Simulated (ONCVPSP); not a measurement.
Pseudopotential generation for Pa (Z = 91): ONCV, LDA (Perdew-Zunger), scalar-relativistic.

ONCVPSP 4.0.1 input, shortened (lines: element, Z, core and valence counts, functional; n l f; lmax; l rc ep ncon nbas qcut; lloc lpopt rc5 dvloc0; l nproj debl; icmod fcfact rcfact), LDA (Perdew-Zunger), scalar-relativistic:

```
  Pa 91.00   13    5        3      upf
    1    0    2.00
    2    0    2.00
    2    1    6.00
    3    0    2.00
    3    1    6.00
    3    2   10.00
    4    0    2.00
    4    1    6.00
    4    2   10.00
    4    3   14.00
    5    0    2.00
    5    1    6.00
    5    2   10.00
    5    3    2.00
    6    0    2.00
    6    1    6.00
    6    2    1.00
    7    0    1.50
    3
    0    2.55    0.00    4    8    3.90
    1    3.15    0.00    4    8    4.20
    2    3.60    0.00    5   10    3.90
    3    1.50    0.00    4    8    9.40
    3    5    1.50    0.00
    0    2    3.30
    1    2    3.00
    2    2    3.60
    3    0    3.00
    2    0.25    0.60
```

In the p channel the program set the typed energies aside and used -0.934, 0.050 Ha.

All-electron outer shells of the reference configuration (LDA (Perdew-Zunger), scalar-relativistic, ld1.x):

```
shell  level (eV)  outermost node (bohr)  outermost maximum (bohr)
   5d      -96.01                   0.43                      0.82
   6s      -48.79                   0.80                      1.39
   6p      -25.41                   0.91                      1.65
   7s       -6.79                   1.79                      3.45
   5f       -5.36                   0.45                      1.11
   6d       -5.16                   1.10                      2.46
```

(1) Estimate the cutoffs (Ha) at which the residual kinetic energy of the hardest occupied pseudo-wave falls to 1 and 0.1 mHa per electron.

(2) Does the potential have ghost states?

(3) Which valence shell sets the plane-wave cutoff?

(4) Tests: 5f2 6s2 6p6 6d1 7s2; 5f2 6s2 6p6 6d1 7s1; 5f2 6s2 6p6 6d1 7s0; 5f2 6s2 6p6 6d1 7s1 7p1. Which has the largest error in its energy relative to the reference configuration, and how large is it?

Results:

(1) 39 Ha and 48 Ha.

(2) Ghosts flagged at negative energy: s at -109.8 eV, p at -23.3 eV; GHOST(+) flagged for d at 97.6 eV. A true bound ghost makes a file unfit for plane-wave use.

(3) 5f: 39 Ha for 1 mHa per electron, against 6 Ha for 7s.

(4) 5f2 6s2 6p6 6d1 7s0, with -9.0 meV (all-electron minus pseudo) on +16.15 eV.

Timing: the ONCVPSP run behind this took 8.2 s of wall time on one thread (processor not recorded).
